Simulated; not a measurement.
Two isomers of C3H8BN: A = `CN1CBC1`, B = `C/C=C\BN`.

Calculated with an electronic-structure code (gas phase, PBE0-D4/def2-TZVP geometries, no zero-point term in ΔE). CCSD(T)/CBS adds triple-zeta CCSD(T) − MP2 to the extrapolated MP2 energy (def2 sets, frozen cores). DFT in def2-TZVPP. B3LYP here is the variant with VWN-RPA as its local correlation; programs differ in this. One conformer a species, not always the lowest.

(1) Which isomer does CCSD(T)/CBS put lower? Give the gap. (Estimate.)

(2) Give E(B) − E(A) in kJ/mol with PBE-D4, LDA (SPW92), B3LYP-D4, B3LYP, MP2/def2-TZVPP, BLYP-D4, r2SCAN-D4. (An estimate is asked.)

(3) Does the order hold for the free energy at 298.15 K (harmonic terms from PBE0-D4)? (An estimate is asked.)

Largest T1 diagnostic: 0.012.

Answers

(1) The calculation gave: B, by 262.3 kJ/mol.

(2) The calculation gave: PBE-D4 -250.2, LDA (SPW92) -236.8, B3LYP-D4 -268.1, B3LYP -271.8, MP2/def2-TZVPP -259.4, BLYP-D4 -272.1, r2SCAN-D4 -259.6. None reverses the order clearly.

(3) The calculation gave: Yes: G(B) − G(A) = -260.6 kJ/mol, for one conformer each.

In def2-TZVPP, CCSD(T) changes the Hartree–Fock value by +9.9 kJ/mol (the triples alone add −1.4 kJ/mol) and MP2 changes it by +11.5 kJ/mol. From BLYP to BHLYP (50 % exact exchange), in def2-TZVPP and without D4, E(B) − E(A) moves by +10.3 kJ/mol.

Wall times of runs on species here (13 atoms): BLYP-D4/def2-TZVPP single point (2 runs), 2.5 to 2.7 s each; PBE-D4/def2-TZVPP single point (2 runs), 2.9 to 3.5 s each; PBE0-D4/def2-TZVP relaxation (2 runs), 19 to 24 s each; PBE0-D4/def2-TZVP vibrational analysis (2 runs), 2.7 to 3.4 min each. They ran on 4 threads of Intel Xeon Platinum 8488C (where recorded). Some hosts were shared with other jobs. The program was a development build.
